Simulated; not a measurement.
Two members of one family (Series CuX(NCMe)), computed with an electronic-structure code in the gas phase. The two geometries come from different levels. A negative affinity means that the extra electron isn't bound at that geometry and level; within about 0.2 eV of zero the sign isn't settled. Binding counts from free atoms in the multiplicity of their measured ground term, without zero-point energy. Names give formal oxidation states. A dash marks a value that wasn't run or was left out as unsound. The structures are stationary points that may keep the symmetry of their start. Remarks come from the PBE and PBE0 runs and from stability tests at other levels; not every state was tested. A HOMO above zero means that the electron is unbound at that level and held by the basis, or that self-interaction error raises the level; the energy of removing that electron tells which. HOMO above LUMO (over both spins in singlets and doublets, within one spin in higher multiplets; at PBE or PBE0), or a gap under 0.15 eV within one spin, warns that the state may not be the lowest or that an electron is smeared out.

First: Cu(NCMe)(SH) (singlet, charge 0, PBE-D4/def2-SVP geometry).

```xyz
9

Cu    0.747    1.087    1.711
N     0.084    0.090    0.333
C    -0.344   -0.555   -0.549
C    -0.877   -1.355   -1.634
H    -1.396   -2.247   -1.231
H    -0.061   -1.697   -2.305
H    -1.602   -0.767   -2.233
S     1.506    2.220    3.361
H     1.943    3.224    2.546
```

```json
{"level": "PBE-D4/def2-TZVPD", "HOMO (eV)": "-4.56", "LUMO (eV)": "-2.03", "gap (eV)": "2.52", "vertical EA (eV)": "-0.19", "binding per atom (eV)": "4.03"}
{"level": "r2SCAN-D4/def2-TZVP", "HOMO (eV)": "-4.56", "LUMO (eV)": "-1.74", "gap (eV)": "2.82", "vertical EA (eV)": "–", "binding per atom (eV)": "3.91"}
{"level": "r2SCAN-D4/def2-TZVPD", "HOMO (eV)": "-4.68", "LUMO (eV)": "-1.82", "gap (eV)": "2.86", "vertical EA (eV)": "-0.29", "binding per atom (eV)": "3.91"}
{"level": "HSE06-D4/def2-TZVP", "HOMO (eV)": "-4.98", "LUMO (eV)": "-1.40", "gap (eV)": "3.58", "vertical EA (eV)": "–", "binding per atom (eV)": "3.88"}
{"level": "ωB97X-V/def2-TZVP", "HOMO (eV)": "-7.60", "LUMO (eV)": "1.19", "gap (eV)": "8.80", "vertical EA (eV)": "–", "binding per atom (eV)": "3.88"}
```

Metal–donor distances: 1 × N 1.82 Å, 1 × S 2.14 Å. Remarks: HOMO above zero (-1 doublet), gap within one spin near zero at PBE or PBE0 (-1 doublet).

Second: Cu(NCMe)(OH) (singlet, charge 0, r2SCAN-D4/def2-SVP geometry).

| atom | x (Å) | y (Å) | z (Å) |
| --- | --- | --- | --- |
| Cu1 | -1.7829 | -1.2008 | 0.3368 |
| N2 | -0.2896 | -0.2732 | 0.0264 |
| C3 | 0.6839 | 0.3408 | -0.1725 |
| C4 | 1.8888 | 1.1016 | -0.4188 |
| H5 | 2.5727 | 0.5289 | -1.0643 |
| H6 | 2.4048 | 1.3247 | 0.5287 |
| H7 | 1.6479 | 2.0516 | -0.9207 |
| O8 | -3.2236 | -2.1833 | 0.6034 |
| H9 | -3.9021 | -1.6902 | 1.0810 |

Q: Estimate the same table for the second.

A: 
```csv
level,HOMO (eV),LUMO (eV),gap (eV),vertical EA (eV),binding per atom (eV)
PBE-D4/def2-TZVPD,-4.67,-1.74,2.93,-0.33,4.19
r2SCAN-D4/def2-TZVP,-4.63,-1.43,3.20,–,4.04
r2SCAN-D4/def2-TZVPD,-4.78,-1.52,3.26,-0.43,4.05
HSE06-D4/def2-TZVP,-5.37,-1.11,4.26,–,4.00
ωB97X-V/def2-TZVP,-8.14,1.49,9.63,–,4.00
```

Metal–donor distances: 1 × N 1.79 Å, 1 × O 1.76 Å. Remarks: HOMO above zero (-1 doublet).

Timing: 22 timed runs behind this (inputs of 9 atoms) took 1.3 to 75 s of wall time each (median 5.2 s), on 4 threads of Arm Neoverse V2 or Intel Xeon 6975P-C. For example: PBE-D4/def2-TZVPD single point (4 runs), 1.3 to 28 s each; wB97X-V/def2-TZVP single point (2 runs), 4.1 to 7.5 s each; r2SCAN-D4/def2-TZVP single point (6 runs), 1.6 to 75 s each; PBE-D4/def2-SVP relaxation, 7 s; r2SCAN-D4/def2-TZVPD single point (4 runs), 2.3 to 68 s each; r2SCAN-D4/def2-SVP relaxation, 13 s. Launch command: `dft run in.yaml --threads 4 --pin off --events-out ev --progress --plain --max-ram 3916MiB`. Each time covers all that its run computed. The hosts were shared with other jobs. The program was a development build.
